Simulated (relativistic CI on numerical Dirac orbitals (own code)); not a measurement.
## Th2+: sensitivity of the levels to the model

Base calculation: Dirac-Coulomb-Breit CI, orbitals from a KLI potential per configuration, model QED (radiative potential, 1s self-energy scaled to tabulated hydrogen-like ionisation energies), valence Slater integrals scaled by 0.85, P86 correlation energy added to each configuration.

CI space (outside the closed core [Rn]): 5f 6d, 6d2, 7s2, 5f2, 5f 7p, 6d 7p, 7s 7p, 5f 6f, 6d 7d, 6d 5g, 5f 7d, 5f 6g, 5f 8s, 6d 8p, 6d 8s, 5f 8p. Levels of other configurations are missing.

Variants: (1) self-excluded LDA correlation estimate; (2) valence Slater integrals scaled by 0.75; (3) QED terms removed; (4) only the first 3 configurations. Shifts of the energy above 6d2 3F_2, in cm⁻¹, for the lowest level and the first level of each name with at least 55 % of one term (blank where a level changes its place among those of its configuration and J or its character, or is not in the variant):

```csv
Level,Base,Δ(1),Δ(2),Δ(3),Δ(4)
6d2 3F_2,0.0,0.0,0.0,0.0,0.0
5f 6d 3H°_4,2665.6,-298.6,-79.9,+115.3,-1798.7
6d2 3F_3,2743.9,+1.6,+7.5,-11.8,-213.6
5f 6d 3F°_2,4304.0,-289.6,-215.9,+112.9,-1510.8
6d2 3P_0,5025.4,-20.6,-403.9,+0.3,+2282.1
6d2 3F_4,5060.5,+0.6,-38.1,-16.3,-56.3
5f 6d 3H°_5,6304.0,-298.5,-166.7,+103.0,-1797.4
5f 6d 3F°_3,6683.0,-293.6,-210.7,+102.8,-1622.9
6d2 3P_1,6886.3,-28.4,-358.4,-0.3,+1869.1
5f 6d 3F°_4,9525.4,-295.0,-187.1,+90.0,-1665.2
5f 6d 3H°_6,9598.8,-298.0,-178.8,+89.5,-1785.1
5f 6d 1D°_2,10197.0,-289.3,-553.9,+100.2,-1509.9
5f 6d 3G°_3,10422.6,-296.6,-970.2,+114.6,-1742.4
6d2 1G_4,10558.4,-14.1,-543.9,-3.2,+1319.8
```

Correlation outside the listed configurations is missing or only estimated: errors of thousands of cm⁻¹ between configurations and terms are usual at this charge. Rates and lifetimes follow the computed energies and can be off by large factors. The fine structure of a lone outer electron comes out too small, for d and f at times inverted, and misplaced configurations move strength between like terms. 48 of the 69 excited levels that our extract of the measured tables holds in this range could be paired (the sources list more); they are missed by 3039 cm⁻¹ on average and 9660 at most, and levels without a partner can miss by more. Some levels of the ground configuration have no partner and can miss by 10 % or more. The computed lowest level isn't the tabulated ground level, which NIST ASD gives as 5f 6d 3H°4.

Ionisation energy from the two ground configurations alone: base 18.41 eV; self-excluded LDA correlation estimate 18.6 eV; valence Slater integrals scaled by 0.75 18.32 eV; QED terms removed 18.4 eV. The NIST ASD value (semi-empirical) is 18.32 eV.

LS names give the leading component of a level, which can be under half, so a name can repeat, a term be missing and a line seem to break the LS rules.

Time and hardware: 5 timed runs behind this took 0.42 to 2.4 s of wall time each (median 2.4 s), on one thread (processor not recorded).
